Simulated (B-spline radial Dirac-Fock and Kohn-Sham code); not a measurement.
**Elastic and transport cross sections of radium for electrons**

The computed values come from a B-spline atomic structure program: relativistic (Dirac) partial waves in the static field of the Dirac-Fock atom with Furness-McCarthy exchange, without polarisation or absorption potentials. σ_tr1 and σ_tr2 weight the cross section with 1 − P₁ and 1 − P₂ of cos θ; "backward" is the share scattered beyond 90°.

```
energy (eV)  σ (a₀²)  σ_tr1 (a₀²)  σ_tr2 (a₀²)  σ/σ_tr1  backward (%)
        801     18.1         3.16         3.52     5.72           7.3
       1000     16.1         2.70         2.77     5.98           6.9
       1500        ?            ?            ?        ?             ?
       1720     12.2         1.65         1.57     7.36           5.9
       1770     12.0         1.61         1.53     7.46           5.8
       1930     11.5         1.47         1.41     7.80           5.5
       2000     11.2         1.41         1.36     7.95           5.4
       2010     11.2         1.41         1.36     7.97           5.4
       3000     9.04        0.896        0.944     10.1           4.1
       3270     8.62        0.808        0.874     10.7           3.8
       4300     7.39        0.576        0.679     12.8           2.9
       4780     6.96        0.503        0.614     13.8           2.6
       5000     6.78        0.475        0.588     14.3           2.5
       5080     6.72        0.465        0.579     14.5           2.4
       5360     6.52        0.434        0.549     15.0           2.3
       5930     6.15        0.380        0.496     16.2           2.1
       8250     5.07        0.243        0.349     20.8           1.5
       8340     5.04        0.240        0.345     21.0           1.5
      10000     4.52        0.186        0.281     24.2           1.3
      10100     4.49        0.184        0.278     24.4           1.2
```

**Question.** Fill in the row for 1.5 keV.

**Answer.** σ = 13.1 a₀², σ_tr1 = 1.89 a₀², σ_tr2 = 1.80 a₀², σ/σ_tr1 = 6.90, backward 6.2 %. The ratio σ/σ_tr1 is roughly the number of elastic collisions that randomise the direction.
